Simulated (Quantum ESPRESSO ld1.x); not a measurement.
Values are calculated unless marked as measured or tabulated.
Pu III, 92 electrons, occupied as [Rn] 5f5 6f1 (not the ground configuration).

Level of theory: Dirac Kohn-Sham, PBEsol, spin-unpolarised, spherical densities, point nucleus; open shells are shared between the two j in proportion to 2j + 1 (ld1.x of Quantum ESPRESSO 7.5).

Energy parts (eV):
part                    energy
total                  -807733
kinetic                1003714
electron-nucleus      -2096517
Hartree                 298416
exchange-correlation    -13347

Orbitals (lengths in bohr, moments of r in powers of bohr; r(max) is where P^2 peaks):
orbital      occ.  eigenvalue (eV)      <r^2>    r(max)      <r>  small-component weight
1s1/2           2          -122087  0.0002458  0.007796  0.01320                1.34e-01
2s1/2           2         -23004.0   0.003609   0.04694  0.05463                3.18e-02
2p1/2           2         -22192.0   0.002477   0.03331  0.04413                3.19e-02
2p3/2           4         -17929.2   0.003640   0.04251  0.05464                2.67e-02
3s1/2           2         -5862.15    0.02337    0.1326   0.1424                1.09e-02
3p1/2           2         -5494.32    0.02096    0.1227   0.1337                1.09e-02
3p3/2           4         -4506.49    0.02706    0.1409   0.1525                9.36e-03
3d3/2           4         -3931.35    0.02025    0.1081   0.1313                9.25e-03
3d5/2           6         -3733.47    0.02186    0.1130   0.1369                8.88e-03
4s1/2           2         -1527.43     0.1079    0.2949   0.3090                4.00e-03
4p1/2           2         -1360.96     0.1074    0.2907   0.3070                3.90e-03
4p3/2           4         -1100.51     0.1345    0.3259   0.3441                3.31e-03
4d3/2           4         -837.656     0.1331    0.3133   0.3399                3.10e-03
4d5/2           6         -790.122     0.1416    0.3233   0.3509                2.96e-03
4f5/2           6         -444.202     0.1335    0.2734   0.3380                2.62e-03
4f7/2           8         -431.581     0.1376    0.2778   0.3433                2.56e-03
5s1/2           2         -358.316     0.4573    0.6091   0.6394                1.32e-03
5p1/2           2         -292.657     0.4946    0.6255   0.6636                1.22e-03
5p3/2           4         -229.199     0.6198    0.6979   0.7431                1.01e-03
5d3/2           4         -133.445     0.7760    0.7499   0.8266                8.12e-04
5d5/2           6         -123.994     0.8293    0.7734   0.8545                7.67e-04
5f5/2     2.14286         -23.7480      1.991    0.9730    1.282                3.67e-04
5f7/2     2.85714         -22.6127      2.101    0.9922    1.315                3.51e-04
6s1/2           2         -70.0392      2.192     1.289    1.402                3.24e-04
6p1/2           2         -50.7129      2.713     1.402    1.556                2.61e-04
6p3/2           4         -40.0646      3.541     1.595    1.778                2.00e-04
6f5/2    0.428571          -6.1620      39.57     5.456    5.961                1.67e-05
6f7/2    0.571429          -6.1295      40.12     5.502    6.005                1.69e-05

The highest occupied level is 6f7/2 at -6.130 eV. The density falls to 0.001 e/bohr^3 at r = 3.96 bohr. Summed over all electrons, <r^2> = 91.28 bohr^2, which gives a Langevin (diamagnetic) susceptibility term of -72.3 x 10^-6 cm^3/mol.

The run behind this took 1.1 s of wall time on one thread (processor not recorded).
